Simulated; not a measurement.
CH6AlGaS, SMILES `[CH3][AlH][S][GaH2]`. Charge 0, multiplicity 1.

Cartesian coordinates in Å:
```
C 0.759 1.354 -1.771
Al 0.060 0.528 -0.156
S 0.052 -1.658 -0.030
Ga -0.834 -1.980 1.964
H -0.001 1.987 -2.241
H 1.092 0.621 -2.509
H 1.605 2.007 -1.535
H -0.499 1.365 1.069
H -1.247 -0.747 2.829
H -0.987 -3.478 2.379
```

**Question.** List the harmonic frequencies (cm⁻¹, unscaled) at PBE0-D4/def2-TZVP. (Estimate.)

**Answer.** The program gave: 34, 47, 100, 137, 160, 403, 404, 446, 500, 584, 596, 658, 668, 728, 763, 1218, 1437, 1441, 1923, 1992, 2000, 3036, 3109, 3138.

**Question.** Is this a minimum?

**Answer.** Yes, all 24 modes are real.

**Question.** Give the ideal-gas thermochemistry at 298.15 K and 1 bar (rigid rotor, harmonic oscillator; point group Cs, symmetry number 1).

**Answer.** Zero-point energy 152.7 kJ/mol; H(298) − E = 177.4 kJ/mol; entropy 392.6 J/(mol·K), of which translation 171.1, rotation 117.0, vibration 104.5; G(298) − E = 60.4 kJ/mol. Modes under 100 cm⁻¹ are hindered rotations or soft bends, so the harmonic entropy is rough.

Wall times of runs on this molecule (10 atoms): PBE0-D4/def2-TZVP vibrational analysis, 94 s; PBE0-D4/def2-TZVP relaxation, 98 s. They ran on 4 threads of AMD EPYC 9R14. The hosts were shared, and the program was a development build.
